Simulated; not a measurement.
Reactions of CH6ClGaSi (`[CH3][Ga]([SiH3])[Cl]`).

Program: an electronic-structure code. Geometries: PBE0-D4/def2-TZVP. ΔE: electronic, gas phase. CCSD(T)/CBS adds triple-zeta CCSD(T) − MP2 to the extrapolated MP2 energy (def2 sets, frozen cores). This one scheme is used for every species. Functionals use def2-TZVPP. For Br, Ga outer-core shells are correlated without core-valence functions, which leaves a few kJ/mol of doubt a bond. Scalar relativity is left out up to krypton. One conformer a species, not always the lowest.

```
                                                                                     reaction  r2SCAN-D4 (eV)  B2PLYP (eV)  ωB97M-V (eV)  CCSD(T)/CBS(def2) (eV)
                                `[CH3][Ga]([SiH3])[Cl]` + H₂S → `[CH3][Ga]([SiH3])[SH]` + HCl            0.31         0.34          0.34                    0.30
`[CH3][Ga]([SiH3])[Cl]` + `[OH][Ga]([Br])[Br]` → `[SiH3][O][Ga]([Br])[Br]` + `[CH3][GaH][Cl]`           -0.73        -0.82         -0.81                   -0.79
                       `[CH3][Ga]([SiH3])[Cl]` + `C=CNC` → `C=CN(C)[SiH3]` + `[CH3][GaH][Cl]`           -0.28        -0.33         -0.36                   -0.35
                                 `[CH3][Ga]([SiH3])[Cl]` + HCl → `[SiH3][Ga]([Cl])[Cl]` + CH₄           -1.47        -1.46         -1.42                   -1.38
```

Largest T1 diagnostic: 0.013, for `[CH3][Ga]([SiH3])[SH]`.

Wall-clock times of runs on species here (2 to 14 atoms): PBE0-D4/def2-TZVPP single point (11 runs), 0.2 to 12 s each on 2 to 4 threads; PBE0-D4/def2-TZVP vibrational analysis (10 runs), 1.5 s to 3.8 min each on 2 to 4 threads, plus one NVIDIA H100 GPU for 2 of the runs. They ran on various AMD EPYC, Arm Neoverse and Intel Xeon processors (where recorded). Some hosts and some GPUs were shared with other jobs. The program was a development build.
